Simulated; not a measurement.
`N#CC[SeH]` + `[AlH3]` → `[AlH2][SeH]` + `CC#N` at 298.15 K and 1 bar (formal exchange of groups at the Se–C bond).

Program: an electronic-structure code. Geometries: PBE0-D4/def2-TZVP. ΔE: electronic, gas phase. CCSD(T)/CBS adds triple-zeta CCSD(T) − MP2 to the extrapolated MP2 energy (def2 sets, frozen cores). This one scheme is used for every species. For Se outer-core shells are correlated without core-valence functions, which leaves a few kJ/mol of doubt a bond. Scalar relativity is left out up to krypton. Each species was taken in one conformer, which may not be the lowest.

```json
{"species": "`N#CC[SeH]`", "CCSD(T)/CBS energy (Eh)": "-2533.28529", "H − E (kJ/mol)": "131.5", "S (J/(mol·K))": "311.1"}
{"species": "`[AlH3]`", "CCSD(T)/CBS energy (Eh)": "-243.78045", "H − E (kJ/mol)": "58.9", "S (J/(mol·K))": "207.5"}
{"species": "`[AlH2][SeH]`", "CCSD(T)/CBS energy (Eh)": "-2644.54675", "H − E (kJ/mol)": "70.0", "S (J/(mol·K))": "281.5"}
{"species": "`CC#N`", "CCSD(T)/CBS energy (Eh)": "-132.59492", "H − E (kJ/mol)": "131.1", "S (J/(mol·K))": "242.3"}
```

H − E and S are ideal-gas, rigid-rotor, harmonic terms from PBE0-D4/def2-TZVP, for one conformer and one mirror image of each species. 1 Eh = 2625.50 kJ/mol, R = 8.31446 J/(mol·K).

Problem. By hand: ΔE, ΔH, ΔS and ΔG.

Solution. ΔE = (-2644.54675) + (-132.59492) − (-2533.28529) − (-243.78045) = -0.07593 Eh = -199.4 kJ/mol. Δ(H − E) = 70.0 + 131.1 − 131.5 − 58.9 = 10.7, so ΔH = -188.7 kJ/mol. ΔS = 281.5 + 242.3 − 311.1 − 207.5 = 5.2 J/(mol·K). ΔG = -188.7 − 298.15 × (5.2)/1000 = -190.3 kJ/mol.

Problem. By hand: the equilibrium constant, and the temperature at which ΔG would vanish if ΔH and ΔS stayed fixed.

Solution. log₁₀ K = −ΔG/(RT ln 10) = 33.3. ΔH and −TΔS have one sign here, so there is no such temperature. One of them is within its doubt of zero, so this could turn.

The number of gas molecules stays the same, so ΔS is small and ΔH decides. A doubt of 5 kJ/mol in ΔE shifts log₁₀ K by 0.9 here. Other conformers and mirror images would add mixing entropy, several J/(mol·K) or more a flexible species. These are equilibria of isolated gas molecules and say nothing of rates. Largest T1 diagnostic: 0.012 (customary marks: 0.02 for closed shells, 0.045 for open ones).

Wall-clock times of runs on species here (4 to 7 atoms): PBE0-D4/def2-TZVP relaxation (4 runs), 1.1 to 20 s each; PBE0-D4/def2-TZVP vibrational analysis (4 runs), 6 to 93 s each. They ran on 2 to 4 threads of Arm Neoverse V2 or Intel Xeon Platinum 8488C (where recorded). Some hosts were shared, and the program was a development build.
